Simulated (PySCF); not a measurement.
PySCF was given this input:
```python
from pyscf import gto, scf, cc

mol = gto.M(
    atom='''
C    -0.00000000   -0.00000000   -0.50846059
O     0.00000000    0.00000000    0.58213056
H    -0.00000000   -0.00000000   -1.60628100
''',
    basis='aug-cc-pvdz',
    charge=1,
    verbose=5,
    cart=True,
)

mf = scf.RHF(mol)
mf.kernel()

mycc = cc.CCSD(mf)
mycc.kernel()
print('E(CCSD) = %.10f' % mycc.e_tot)
```

Problem. Give the SCF-reference HOMO-LUMO gap at the level CCSD/aug-cc-pVDZ run with PySCF.

Solution. 21.53 eV

Problem. Estimate the nuclear repulsion energy that CCSD/aug-cc-pVDZ returns for this input.

Solution. 28.1172 Eh

Problem. What MP2 correlation energy does CCSD/aug-cc-pVDZ give?

Solution. -0.3221 Eh

Problem. Predict the number of basis functions from CCSD/aug-cc-pVDZ.

Solution. 59
